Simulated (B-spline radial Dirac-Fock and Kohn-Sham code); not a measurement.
# Photoelectron lines of Pa⁴⁺ at 1920 eV

System: protactinium as Pa⁴⁺, 1s2 2s2 2p6 3s2 3p6 3d10 4s2 4p6 4d10 4f14 5s2 5p6 5d10 5f1 6s2 6p6.

The run's input, task.json:

```json
{"items": [{
  "Z": 91,
  "q": 4,
  "cfg": [[1, 0, 2], [2, 0, 2], [2, 1, 6], [3, 0, 2], [3, 1, 6], [3, 2, 10], [4, 0, 2], [4, 1, 6], [4, 2, 10], [4, 3, 14], [5, 0, 2], [5, 1, 6], [5, 2, 10], [5, 3, 1], [6, 0, 2], [6, 1, 6]],
  "A": 231,
  "rrms": 5.6995,
  "do": ["binding", "quiet", "photo", "scan"],
  "hv": [60, 100, 400, 600, 1486.9, 1650.0, 1920.0, 1970.0, 2270.0, 2860.0, 6000, 8047.8, 16600.0, 17300.0, 59700.0, 80000]
}]}
```

Run with: `python xray_run.py task.json out`

Model: a relativistic central-field model (Hartree-Slater potential of the initial state, Latter tail, multipole expansion of the photon field, Dirac-Fock thresholds). Program: an atomic code on a B-spline grid. The asymmetry parameter β is from the dipole term alone. Kinetic energies are from the vacuum level. Open shells are spread statistically over j, without multiplet splitting.

```
subshell  electrons  binding (eV)  kinetic (eV)  σ (kb)     β
      4s          2        1438.0         482.0    20.8  1.61
   4p1/2          2        1275.4         644.6    21.3  1.10
   4p3/2          4        1058.2         861.8    76.5  1.17
   4d3/2          4         797.8        1122.2     107  0.96
   4d5/2          6         757.8        1162.2     156  1.16
   4f5/2          6         413.7        1506.3     131  1.02
   4f7/2          8         403.7        1516.3     166  1.03
      5s          2         358.4        1561.6    6.78  1.71
   5p1/2          2         293.6        1626.4    6.78  1.54
   5p3/2          4         243.5        1676.5    19.8  1.46
   5d3/2          4         145.2        1774.8    20.3  1.23
   5d5/2          6         137.7        1782.3    29.2  1.36
   5f5/2       0.43         43.16        1876.8   0.812  1.11
   5f7/2       0.57         42.46        1877.5    1.02  1.10
      6s          2         90.25        1829.8    1.54  1.73
   6p1/2          2         68.71        1851.3    1.39  1.59
   6p3/2          4         59.14        1860.9    3.84  1.50
```

Branching ratios of the spin-orbit partners (statistical value in brackets): 4p 3.60 (2.00), 4d 1.47 (1.50), 4f 1.27 (1.33), 5p 2.92 (2.00), 5d 1.43 (1.50), 5f 1.25 (1.33), 6p 2.76 (2.00).

Values without a named source are computed, but for edge energies of neutral atoms, which are taken from tables.
